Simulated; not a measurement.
The geometry has C3v symmetry (within 0.05 Å) and had no frequency check at the DFT level, so a distortion to lower symmetry isn't ruled out.

C22Si22H42 nanodot (charge 0, multiplicity 1)

These are PBE-D3(BJ)/def2-SVP values and carry that method's errors.

The HOMO is -5.87 eV and the dipole moment comes out as 0.550 e·Å. The LUMO is -1.50 eV and the HOMO–LUMO gap is 4.37 eV. The vertical ionisation energy (Delta-SCF) is 7.29 eV and the total energy comes out as -7226.4884 Ha.

Bond lengths (Å): Si1–C2 1.907, Si1–C3 1.912, Si1–C4 1.912, Si1–C6 1.912, C2–Si5 1.908, C2–Si7 1.908, C2–Si8 1.908, C3–Si9 1.904, C3–Si13 1.904, C3–Si22 1.903, C4–Si10 1.904, C4–Si14 1.904, C4–Si23 1.903, Si5–C11 1.903, Si5–C12 1.902, Si5–C29 1.904, C6–Si17 1.904, C6–Si18 1.904, C6–Si24 1.903, Si7–C15 1.903, Si7–C19 1.902, Si7–C30 1.904, Si8–C16 1.903, Si8–C20 1.903, Si8–C31 1.904, Si9–C11 1.897, Si9–C21 1.900, Si9–H45 1.511, Si10–C12 1.897, Si10–C21 1.900, Si10–H46 1.511, C11–Si25 1.899, C11–H47 1.114, C12–Si26 1.899, C12–H48 1.114, Si13–C15 1.897, Si13–C27 1.900, Si13–H49 1.511, Si14–C16 1.897, Si14–C28 1.900, Si14–H50 1.511, C15–Si25 1.899, C15–H51 1.114, C16–Si26 1.899, C16–H52 1.114, Si17–C19 1.897, Si17–C27 1.900, Si17–H53 1.511, Si18–C20 1.897, Si18–C28 1.900, Si18–H54 1.511, C19–Si32 1.899, C19–H55 1.114, C20–Si32 1.899, C20–H56 1.114, C21–Si39 1.895, C21–H57 1.114, Si22–C33 1.900, Si22–C34 1.900, Si22–H58 1.511, Si23–C33 1.900, Si23–C35 1.900, Si23–H59 1.511, Si24–C34 1.900, Si24–C35 1.900, Si24–H60 1.511, Si25–C42 1.894, Si25–H61 1.511, Si26–C43 1.894, Si26–H62 1.511, C27–Si40 1.895, C27–H63 1.114, C28–Si41 1.895, C28–H64 1.114, C29–Si36 1.900, C29–Si37 1.900, C29–H65 1.114, C30–Si36 1.900, C30–Si38 1.900, C30–H66 1.114, C31–Si37 1.900, C31–Si38 1.900, C31–H67 1.114, Si32–C44 1.894, Si32–H68 1.511, C33–Si39 1.896, C33–H69 1.114, C34–Si40 1.896, C34–H70 1.114, C35–Si41 1.896, C35–H71 1.114, Si36–C42 1.895, Si36–H72 1.511, Si37–C43 1.895, Si37–H73 1.511, Si38–C44 1.895, Si38–H74 1.511, Si39–H75 1.509, Si39–H76 1.509, Si40–H77 1.509, Si40–H78 1.509, Si41–H79 1.509, Si41–H80 1.509, C42–H81 1.112, C42–H82 1.112, C43–H83 1.112, C43–H84 1.112, C44–H85 1.112, C44–H86 1.112. Bond angles (°): C2–Si1–C3 109.6, C2–Si1–C4 109.6, C2–Si1–C6 109.6, C3–Si1–C4 109.3, C3–Si1–C6 109.3, C4–Si1–C6 109.3, Si1–C2–Si5 109.6, Si1–C2–Si7 109.6, Si1–C2–Si8 109.7, Si5–C2–Si7 109.3, Si5–C2–Si8 109.3, Si7–C2–Si8 109.3, Si1–C3–Si9 109.1, Si1–C3–Si13 109.1, Si1–C3–Si22 109.4, Si9–C3–Si13 109.7, Si9–C3–Si22 109.8, Si13–C3–Si22 109.8, Si1–C4–Si10 109.1, Si1–C4–Si14 109.1, Si1–C4–Si23 109.4, Si10–C4–Si14 109.7, Si10–C4–Si23 109.7, Si14–C4–Si23 109.8, C2–Si5–C11 108.3, C2–Si5–C12 108.3, C2–Si5–C29 108.6, C11–Si5–C12 110.4, C11–Si5–C29 110.6, C12–Si5–C29 110.6, Si1–C6–Si17 109.1, Si1–C6–Si18 109.1, Si1–C6–Si24 109.4, Si17–C6–Si18 109.7, Si17–C6–Si24 109.8, Si18–C6–Si24 109.8, C2–Si7–C15 108.3, C2–Si7–C19 108.3, C2–Si7–C30 108.6, C15–Si7–C19 110.4, C15–Si7–C30 110.6, C19–Si7–C30 110.6, C2–Si8–C16 108.3, C2–Si8–C20 108.3, C2–Si8–C31 108.6, C16–Si8–C20 110.4, C16–Si8–C31 110.6, C20–Si8–C31 110.6, C3–Si9–C11 108.8, C3–Si9–C21 108.7, C3–Si9–H45 109.1, C11–Si9–C21 111.0, C11–Si9–H45 109.7, C21–Si9–H45 109.5, C4–Si10–C12 108.8, C4–Si10–C21 108.7, C4–Si10–H46 109.1, C12–Si10–C21 111.0, C12–Si10–H46 109.7, C21–Si10–H46 109.5, Si5–C11–Si9 110.2, Si5–C11–Si25 110.5, Si5–C11–H47 108.2, Si9–C11–Si25 110.9, Si9–C11–H47 108.2, Si25–C11–H47 108.7, Si5–C12–Si10 110.2, Si5–C12–Si26 110.5, Si5–C12–H48 108.3, Si10–C12–Si26 110.8, Si10–C12–H48 108.2, Si26–C12–H48 108.7, C3–Si13–C15 108.8, C3–Si13–C27 108.7, C3–Si13–H49 109.1, C15–Si13–C27 111.0, C15–Si13–H49 109.7, C27–Si13–H49 109.5, C4–Si14–C16 108.8, C4–Si14–C28 108.7, C4–Si14–H50 109.1, C16–Si14–C28 111.0, C16–Si14–H50 109.7, C28–Si14–H50 109.5, Si7–C15–Si13 110.2, Si7–C15–Si25 110.5, Si7–C15–H51 108.3, Si13–C15–Si25 110.9, Si13–C15–H51 108.1, Si25–C15–H51 108.7, Si8–C16–Si14 110.2, Si8–C16–Si26 110.5, Si8–C16–H52 108.3, Si14–C16–Si26 110.8, Si14–C16–H52 108.2, Si26–C16–H52 108.7, C6–Si17–C19 108.8, C6–Si17–C27 108.7, C6–Si17–H53 109.1, C19–Si17–C27 111.0, C19–Si17–H53 109.7, C27–Si17–H53 109.5, C6–Si18–C20 108.8, C6–Si18–C28 108.7, C6–Si18–H54 109.1, C20–Si18–C28 111.0, C20–Si18–H54 109.7, C28–Si18–H54 109.5, Si7–C19–Si17 110.2, Si7–C19–Si32 110.5, Si7–C19–H55 108.3, Si17–C19–Si32 110.9, Si17–C19–H55 108.1, Si32–C19–H55 108.7, Si8–C20–Si18 110.2, Si8–C20–Si32 110.5, Si8–C20–H56 108.3, Si18–C20–Si32 110.8, Si18–C20–H56 108.1, Si32–C20–H56 108.7, Si9–C21–Si10 109.5, Si9–C21–Si39 110.8, Si9–C21–H57 108.4, Si10–C21–Si39 110.8, Si10–C21–H57 108.4, Si39–C21–H57 108.9, C3–Si22–C33 108.8, C3–Si22–C34 108.8, C3–Si22–H58 109.2, C33–Si22–C34 110.8, C33–Si22–H58 109.6, C34–Si22–H58 109.6, C4–Si23–C33 108.8, C4–Si23–C35 108.8, C4–Si23–H59 109.2, C33–Si23–C35 110.8, C33–Si23–H59 109.6, C35–Si23–H59 109.6, C6–Si24–C34 108.8, C6–Si24–C35 108.8, C6–Si24–H60 109.2, C34–Si24–C35 110.8, C34–Si24–H60 109.6, C35–Si24–H60 109.6, C11–Si25–C15 106.9, C11–Si25–C42 109.8, C11–Si25–H61 109.9, C15–Si25–C42 109.8, C15–Si25–H61 109.9, C42–Si25–H61 110.4, C12–Si26–C16 106.9, C12–Si26–C43 109.8, C12–Si26–H62 109.9, C16–Si26–C43 109.8, C16–Si26–H62 109.9, C43–Si26–H62 110.5, Si13–C27–Si17 109.5, Si13–C27–Si40 110.8, Si13–C27–H63 108.4, Si17–C27–Si40 110.8, Si17–C27–H63 108.4, Si40–C27–H63 108.9, Si14–C28–Si18 109.5, Si14–C28–Si41 110.8, Si14–C28–H64 108.4, Si18–C28–Si41 110.8, Si18–C28–H64 108.4, Si41–C28–H64 108.9, Si5–C29–Si36 110.4, Si5–C29–Si37 110.4, Si5–C29–H65 107.8, Si36–C29–Si37 111.1, Si36–C29–H65 108.6, Si37–C29–H65 108.6, Si7–C30–Si36 110.4, Si7–C30–Si38 110.4, Si7–C30–H66 107.8, Si36–C30–Si38 111.1, Si36–C30–H66 108.6, Si38–C30–H66 108.6, Si8–C31–Si37 110.4, Si8–C31–Si38 110.4, Si8–C31–H67 107.8, Si37–C31–Si38 111.1, Si37–C31–H67 108.6, Si38–C31–H67 108.6, C19–Si32–C20 106.9, C19–Si32–C44 109.8, C19–Si32–H68 109.9, C20–Si32–C44 109.8, C20–Si32–H68 109.9, C44–Si32–H68 110.4, Si22–C33–Si23 109.7, Si22–C33–Si39 110.7, Si22–C33–H69 108.4, Si23–C33–Si39 110.7, Si23–C33–H69 108.4, Si39–C33–H69 108.9, Si22–C34–Si24 109.7, Si22–C34–Si40 110.7, Si22–C34–H70 108.4, Si24–C34–Si40 110.7, Si24–C34–H70 108.4, Si40–C34–H70 108.9, Si23–C35–Si24 109.7, Si23–C35–Si41 110.7, Si23–C35–H71 108.4, Si24–C35–Si41 110.7, Si24–C35–H71 108.4, Si41–C35–H71 108.9, C29–Si36–C30 107.0, C29–Si36–C42 109.9, C29–Si36–H72 109.9, C30–Si36–C42 109.9, C30–Si36–H72 109.9, C42–Si36–H72 110.2, C29–Si37–C31 107.0, C29–Si37–C43 109.9, C29–Si37–H73 109.9, C31–Si37–C43 109.9, C31–Si37–H73 109.9, C43–Si37–H73 110.2, C30–Si38–C31 107.0, C30–Si38–C44 109.9, C30–Si38–H74 109.9, C31–Si38–C44 109.9, C31–Si38–H74 109.9, C44–Si38–H74 110.2, C21–Si39–C33 107.3, C21–Si39–H75 110.5, C21–Si39–H76 110.5, C33–Si39–H75 110.4, C33–Si39–H76 110.4, H75–Si39–H76 107.8, C27–Si40–C34 107.3, C27–Si40–H77 110.5, C27–Si40–H78 110.5, C34–Si40–H77 110.4, C34–Si40–H78 110.4, H77–Si40–H78 107.8, C28–Si41–C35 107.3, C28–Si41–H79 110.5, C28–Si41–H80 110.5, C35–Si41–H79 110.4, C35–Si41–H80 110.4, H79–Si41–H80 107.8, Si25–C42–Si36 110.9, Si25–C42–H81 109.7, Si25–C42–H82 109.7, Si36–C42–H81 109.7, Si36–C42–H82 109.7, H81–C42–H82 107.1, Si26–C43–Si37 110.8, Si26–C43–H83 109.7, Si26–C43–H84 109.7, Si37–C43–H83 109.7, Si37–C43–H84 109.7, H83–C43–H84 107.1, Si32–C44–Si38 110.8, Si32–C44–H85 109.7, Si32–C44–H86 109.7, Si38–C44–H85 109.7, Si38–C44–H86 109.7, H85–C44–H86 107.1.
Charge 0, spin multiplicity 1.
